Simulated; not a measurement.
The numbers below are computed, except where a source is named.
All-electron atom: the bohrium ion Bh99+ in [He] 2s2 2p4 (the NIST ground configuration).

Level of theory: scalar-relativistic Kohn-Sham, PBE, spin-polarised, spherical densities, finite nucleus; open shells are filled with parallel spins first (spin-orbit coupling, left out, can overturn this in heavy ions); Fermi nuclear charge, rms radius 5.97 fm (estimated from 0.836 A^(1/3) + 0.57 fm) (a radial shooting solver on a logarithmic mesh with Libxc functionals).

Energy parts (eV):
total: -632163.43
kinetic: 904267.10
electron-nucleus: -1556024.13
Hartree: 24872.55
exchange-correlation: -5278.94

Orbitals (lengths in bohr, moments of r in powers of bohr; r(max) is where P^2 peaks):
\begin{tabular}{lrrr}
orbital & occ. & eigenvalue (eV) & r(max) \\ \hline
1s up & 1 & -182721.0 & 0.005935 \\
1s down & 1 & -182672.8 & 0.005933 \\
2s up & 1 & -45655.84 & 0.03708 \\
2s down & 1 & -45566.56 & 0.03709 \\
2p up & 3 & -38064.87 & 0.03330 \\
2p down & 1 & -37968.56 & 0.03332 \\
\end{tabular}

The highest occupied level is 2p down at -37969 eV. Summed over all electrons, <r^2> = 0.01404 bohr^2, which gives a Langevin (diamagnetic) susceptibility term of -0.0111 x 10^-6 cm^3/mol. The density falls to 0.001 e/bohr^3 at r = 0.21 bohr. For comparison, the ionisation energy in NIST's Atomic Spectra Database is 36300 eV (theoretical). In exact Kohn-Sham theory the highest level is minus the ionisation energy, but local and semilocal functionals leave it too shallow, through self-interaction and a potential that decays too fast; potentials with the right tail come closer. The spin density at the nucleus is -2691 e/bohr^3 (1s -5706, 2s 3016). Spin moment in Bohr magnetons: 2.

Time and hardware: the calculation behind this took 0.08 s (wall time) on one thread (processor not recorded).
